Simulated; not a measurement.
Compare A (`C=C[O][AlH2]`) with its isomer B (`C=[C](O)[AlH2]`).

Calculated with an electronic-structure code (gas phase, PBE0-D4/def2-TZVP geometries, no zero-point term in ΔE). CBS: MP2 limit from def2 TZ/QZ plus the TZ coupled-cluster correction, frozen cores. Functionals use def2-TZVPP. B3LYP here is the variant with VWN-RPA as its local correlation; programs differ in this. One conformer a species, not always the lowest.

A:

Z-matrix (Å, degrees):
```
C
C 1 1.326
H 1 1.081 2 119.7
H 1 1.083 2 121.3 3 -180.0
O 2 1.345 1 123.4 3 180.0
H 2 1.091 1 120.9 3 -0.0
Al 5 1.700 2 134.4 1 179.7
H 7 1.574 5 115.6 2 180.0
H 7 1.581 5 118.1 2 -0.0
```

B:

Z-matrix (Å, degrees):
```
C
C 1 1.339
H 1 1.087 2 122.3
H 1 1.083 2 119.9 3 -180.0
O 2 1.369 1 118.2 3 -0.0
Al 2 1.950 1 117.1 3 -180.0
H 5 0.960 2 109.6 1 -180.0
H 6 1.591 2 118.1 1 180.0
H 6 1.582 2 118.8 1 -0.0
```

**Question.** Which is lower in electronic energy at CCSD(T)/CBS, and by how much? (An estimate is asked.)

**Answer.** The program gave: A, by 32.5 kcal/mol.

**Question.** Give E(B) − E(A) in kcal/mol with B3LYP, CCSD(T)/def2-TZVPP, MP2/def2-TZVPP, r2SCAN-D4, PBE0-D4, LDA (SPW92), CCSD(T)/def2-SVP. (An estimate is asked.)

**Answer.** The program gave: B3LYP 33.6, CCSD(T)/def2-TZVPP 32.8, MP2/def2-TZVPP 33.6, r2SCAN-D4 32.4, PBE0-D4 30.9, LDA (SPW92) 30.2, CCSD(T)/def2-SVP 34.3. None reverses the order clearly.

**Question.** Does the order hold for the free energy at 298.15 K (harmonic terms from PBE0-D4)? (Estimate.)

**Answer.** The calculation gave: Yes: G(B) − G(A) = +32.6 kcal/mol, for one conformer each.

Largest T1 diagnostic: 0.013.

Leaving LDA and LC-ωPBE aside and taking each functional with its dispersion term where it has one, the values, not all of them listed here, spread over 5.1 kcal/mol, from revPBE-D4 to BHLYP-D4. At CCSD(T), def2-SVP lies +1.8 kcal/mol from the extrapolated value and def2-TZVPP +0.3 kcal/mol.

Wall-clock times of runs on species here (9 atoms): revPBE-D4/def2-TZVPP single point (2 runs), 2 to 2.3 s each; LC-wPBE/def2-TZVPP single point (2 runs), 2.4 to 3 s each; PBE0-D4/def2-TZVPP single point (2 runs), 2.4 to 3.2 s each; BHLYP-D4/def2-TZVPP single point (2 runs), 2.6 to 3.3 s each; PBE0-D4/def2-TZVP relaxation (2 runs), 22 to 37 s each; PBE0-D4/def2-TZVP vibrational analysis (2 runs), 1.8 to 2.1 min each. They ran on 2 threads of Arm Neoverse V1 or Arm Neoverse V2. The hosts were shared with other jobs. The program was a development build.
